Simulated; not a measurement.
Reactions of `[OH][AlH][O]CF`.

Isolated molecules relaxed with PBE0-D4/def2-TZVP; ΔE leaves out vibrations. CCSD(T)/CBS is the MP2 limit (def2-TZVPP, def2-QZVPP) plus CCSD(T) − MP2 in def2-TZVPP, frozen cores. This one scheme is used for every species. DFT in def2-TZVPP. B3LYP here is the variant with VWN-RPA as its local correlation; programs differ in this. For Se outer-core shells are correlated without core-valence functions, which leaves a few kJ/mol of doubt a bond. Scalar relativity is left out up to krypton. One conformer a species, not always the lowest. Close contacts that the SMILES don't draw, and that count in the energies: Se···Al 2.72 Å in `[OH][AlH][CH2][SeH]`.

```tsv
reaction	CCSD(T)/CBS(def2) (kJ/mol)
`[OH][AlH][O]CF` + `[AlH2][SiH3]` → `F[CH2][AlH][SiH3]` + `[OH][AlH][OH]`	-23
`[OH][AlH][O]CF` + CH₃NH₂ → `C[NH][AlH][OH]` + `OCF`	53
`[OH][AlH][O]CF` + `BC` → `C[BH][AlH][OH]` + `OCF`	178
`[OH][AlH][O]CF` + `CC[SeH]` → `[OH][AlH][CH2][SeH]` + `COCF`	?
`[OH][AlH][O]CF` + `FC1CO1` → `FC[C@@H]1O[C@H]1F` + `[OH][AlH][OH]`	-21
```

**Question.** Fill in the missing values. (An estimate is asked.)

**Answer.** Computed: `[OH][AlH][O]CF` + `CC[SeH]` → `[OH][AlH][CH2][SeH]` + `COCF`: +174.2 kJ/mol.

Largest T1 diagnostic: 0.013, for `[OH][AlH][O]CF`.

Wall-clock times of runs on species here (6 to 10 atoms): PBE0-D4/def2-TZVPP single point (14 runs), 0.45 to 4.1 s each; PBE0-D4/def2-TZVP vibrational analysis (13 runs), 11 s to 2.8 min each. They ran on 2 to 4 threads of various Arm Neoverse and Intel Xeon processors (where recorded). Some hosts were shared, so the times are rough. The program was a development build.
